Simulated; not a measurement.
Question: Species: Bh III. Configuration: [Rn] 5f14 6d4 7s1. All-electron calculation, scalar-relativistic Kohn-Sham, Slater X-alpha with alpha = 0.702, spin-polarised, spherical densities, point nucleus; open shells are filled with parallel spins first (spin-orbit coupling, left out, can overturn this in heavy ions). Program: a radial shooting solver on a logarithmic mesh with Libxc functionals. Some entries of the table are withheld. Estimate them.

orbital  occ.  eigenvalue (eV)  <r> (bohr)
1s up       1        -170759.8     0.01063
1s down     1        -170759.8     0.01063
2s up       1        -34023.83     0.04464
2s down     1        -34023.72     0.04464
2p up       3        -26239.59     0.04412
2p down     3        -26239.49     0.04412
3s up       1        -9006.604      0.1161
3s down     1        -9006.556      0.1161
3p up       3        -6918.243      0.1247
3p down     3        -6918.195      0.1247
3d up       5        -5552.684      0.1146
3d down     5        -5552.608      0.1146
4s up       1        -2512.567      0.2482
4s down     1        -2512.470      0.2482
4p up       3        -1836.701      0.2758
4p down     3        -1836.604      0.2758
4d up       5        -1316.584      0.2846
4d down     5        -1316.473      0.2846
4f up       7        -814.8345      0.2718
4f down     7        -814.7334      0.2718
5s up       1        -630.8460      0.4945
5s down     1        -630.6417      0.4946
5p up       3        -408.9354      0.5691
5p down     3        -408.7385      0.5691
5d up       5        -223.9700      0.6486
5d down     5        -223.7308      0.6482
6s up       1        -117.2594       1.050
6s down     1        -115.9950       1.042
6p up       3              (1)       1.329
6p down     3              (2)       1.308
5f up       7         -54.7136         (3)
5f down     7         -54.0600         (4)
7s up       1         -23.9219       2.536
6d up       4         -22.5188         (5)
7s down     0         -19.1129       2.592
6d down     0         -18.2746         (6)

Answer: 
(1) 6p up eigenvalue (eV): -62.7778
(2) 6p down eigenvalue (eV): -60.2851
(3) 5f up <r> (bohr): 0.8315
(4) 5f down <r> (bohr): 0.8232
(5) 6d up <r> (bohr): 1.969
(6) 6d down <r> (bohr): 1.934

Time and hardware: the run behind this took 0.59 s of wall time on one thread (processor not recorded).
